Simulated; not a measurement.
Values are calculated unless marked as measured or tabulated.
Task: The fermium ion Fm11+, configuration [Hg] 5f7 6p2 (the NIST ground configuration). Level of theory: Dirac Kohn-Sham, BLYP, spin-unpolarised, spherical densities, point nucleus; open shells fill j = l - 1/2 first (a radial shooting solver on a logarithmic mesh with Libxc functionals). Some entries of the table are withheld. Estimate them.

orbital  occ.  eigenvalue (Ry)  <r^2> (bohr^2)
1s1/2       2        -10493.15       0.0002039
2s1/2       2              (1)        0.002963
2p1/2       2        -1967.237        0.002003
2p3/2       4        -1536.709        0.003160
3s1/2       2        -537.2482         0.01928
3p1/2       2        -506.3940         0.01717
3p3/2       4        -405.0156         0.02321
3d3/2       4        -358.3129         0.01722
3d5/2       6        -338.8775         0.01880
4s1/2       2        -153.2658         0.08787
4p1/2       2        -139.0824         0.08680
4p3/2       4        -111.5354          0.1125
4d3/2       4        -89.66498          0.1094
4d5/2       6        -84.78370          0.1172
4f5/2       6        -55.97389          0.1059
4f7/2       8        -54.61658          0.1095
5s1/2       2        -45.58876          0.3565
5p1/2       2        -39.73907          0.3793
5p3/2       4        -32.49921          0.4880
5d3/2       4        -23.99814          0.5762
5d5/2       6        -22.89785          0.6164
6s1/2       2        -16.56035           1.437
6p1/2       2        -14.50861             (2)
5f5/2       6        -13.22035             (3)
5f7/2       1        -13.01802             (4)
6p3/2       0        -12.77922             (5)

Result: 
(1) 2s1/2 eigenvalue (Ry): -2035.658
(2) 6p1/2 <r^2> (bohr^2): 1.633
(3) 5f5/2 <r^2> (bohr^2): 0.9335
(4) 5f7/2 <r^2> (bohr^2): 0.9634
(5) 6p3/2 <r^2> (bohr^2): 2.051

Run time: the run behind this needed 0.27 s (wall time) on one thread (processor not recorded).
